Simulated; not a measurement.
Mc, 115 electrons, occupied as [Rn] 5f14 6d10 7s2 7p3 (a chosen configuration; the ground configuration is not known). All-electron calculation, scalar-relativistic Kohn-Sham, PBE, spin-polarised, spherical densities, finite nucleus; open shells are filled with parallel spins first (spin-orbit coupling, left out, can overturn this in heavy ions); Fermi nuclear charge, rms radius 6.1 fm (estimated from 0.836 A^(1/3) + 0.57 fm). Program: a radial shooting solver on a logarithmic mesh with Libxc functionals.

Local quantities along the radius. ELF = 1/(1 + alpha^2) is the electron localisation function; alpha = (tau - tau_W)/tau_unif compares the Pauli kinetic energy density with that of the uniform gas (summed over spins); -r V(r) is the screened charge that the Kohn-Sham potential of spin up presents (atomic units); 4 pi r^2 rho is in e/bohr. tau is taken from the large components.

| r (bohr) | ELF | alpha | -r V(r) | 4 pi r^2 rho |
|---|---|---|---|---|
| 0.0005125 | 1.000 | 0.01011 | 114.6 | 42.15 |
| 0.0007058 | 1.000 | 0.01289 | 114.4 | 58.29 |
| 0.0009719 | 1.000 | 0.01705 | 114.1 | 78.71 |
| 0.001338 | 0.999 | 0.02364 | 113.7 | 103.3 |
| 0.001858 | 0.999 | 0.03517 | 113.2 | 131.3 |
| 0.002559 | 0.997 | 0.05612 | 112.6 | 158.0 |
| 0.003524 | 0.990 | 0.09896 | 111.7 | 178.4 |
| 0.004853 | 0.963 | 0.1966 | 110.5 | 185.8 |
| 0.006683 | 0.841 | 0.4355 | 109.0 | 176.8 |
| 0.009203 | 0.525 | 0.9516 | 107.0 | 158.9 |
| 0.01267 | 0.333 | 1.415 | 104.4 | 153.7 |
| 0.01745 | 0.477 | 1.047 | 101.2 | 182.6 |
| 0.02423 | 0.725 | 0.6163 | 97.05 | 231.2 |
| 0.03337 | 0.717 | 0.6289 | 92.01 | 238.9 |
| 0.04595 | 0.418 | 1.179 | 85.89 | 199.8 |
| 0.06328 | 0.430 | 1.150 | 78.68 | 205.5 |
| 0.08714 | 0.690 | 0.6699 | 70.45 | 243.6 |
| 0.12 | 0.476 | 1.049 | 61.25 | 193.2 |
| 0.1653 | 0.433 | 1.145 | 51.50 | 173.4 |
| 0.2276 | 0.700 | 0.6541 | 41.73 | 182.7 |
| 0.3159 | 0.353 | 1.354 | 32.21 | 97.31 |
| 0.4351 | 0.538 | 0.9274 | 23.83 | 81.61 |
| 0.5992 | 0.595 | 0.8255 | 16.42 | 67.04 |
| 0.8251 | 0.433 | 1.144 | 10.63 | 36.13 |
| 1.136 | 0.557 | 0.8911 | 6.548 | 21.70 |
| 1.565 | 0.519 | 0.9633 | 3.814 | 11.15 |
| 2.155 | 0.465 | 1.073 | 2.233 | 4.716 |
| 2.968 | 0.566 | 0.8751 | 1.407 | 1.873 |
| 4.12 | 0.597 | 0.8222 | 0.8756 | 0.6290 |
| 5.673 | 0.311 | 1.488 | 0.5498 | 0.1360 |
| 7.813 | 0.036 | 5.179 | 0.4021 | 0.01415 |
| 10.76 | 0.001 | 39.40 | 0.1653 | 0.0004857 |

On this mesh the ELF has minima near r = 0.013, 0.054, 0.14, 0.37, 0.83, 2.2 bohr, which separate the shells, and maxima near 0.028 (0.76), 0.087 (0.69), 0.23 (0.70), 0.51 (0.65), 1.3 (0.56), 3.5 (0.62).

Self-consistent cycle (total energy in hartree, residual of the potential): 1: -50429.82775, 2e+01; 2: -50432.29560, 1e+01; 3: -50427.78815, 2e+00; 4: -50426.58459, 2e-01; 5: -50426.57074, 2e-02; 6: -50426.57943, 2e-03; 7: -50426.57988, 5e-04; 8: -50426.57996, 3e-04; 9: -50426.57996, 1e-04; 10: -50426.57996, 2e-05; 11: -50426.57996, 1e-06; 12: -50426.57996, 7e-08; 13: -50426.57996, 4e-08; 14: -50426.57996, 2e-09.

Run time: the calculation behind this needed 0.45 s on one thread (processor not recorded).
